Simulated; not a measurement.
Q: The table gives one normalised radial function P(r) = r R(r) of No55+ in [Kr] 4d10 4f1 (r in bohr). Method: scalar-relativistic Kohn-Sham, PBE, spin-polarised, spherical densities, finite nucleus; open shells are filled with parallel spins first (spin-orbit coupling, left out, can overturn this in heavy ions); Fermi nuclear charge, rms radius 5.9 fm (estimated from 0.836 A^(1/3) + 0.57 fm); computed with a radial shooting solver on a logarithmic mesh with Libxc functionals.

| r | P |
|---|---|
| 0.001277 | 0.4961 |
| 0.001831 | 0.5836 |
| 0.002603 | 0.6580 |
| 0.003731 | 0.6986 |
| 0.005305 | 0.6668 |
| 0.007604 | 0.5116 |
| 0.0109 | 0.1866 |
| 0.0155 | -0.2906 |
| 0.02221 | -0.8076 |
| 0.03184 | -1.0211 |
| 0.04527 | -0.5392 |
| 0.06489 | 0.6418 |
| 0.09226 | 1.4678 |
| 0.1322 | 0.5530 |
| 0.1895 | -1.6089 |
| 0.2695 | -2.3286 |
| 0.3863 | -1.1377 |
| 0.5537 | -0.1878 |
| 0.7873 | -0.0083 |

Which n and l does it have? It may be an empty orbital.

A: n = 4, l = 0: the number of nodes gives n - l - 1 = 3, the rise at small r (about r^(l+1), flatter next to the nucleus through relativity) gives l, and the extent must fit the shell. The curve is that of 4s up; the table hardly tells the two spins apart. 4s up: eigenvalue -4582.0 eV, 3 radial nodes at r = 0.0127, 0.0542, 0.146 bohr, <r> = 0.256 bohr, 90 % of the charge inside 0.364 bohr.

The run behind this needed 0.23 s on one thread (processor not recorded).
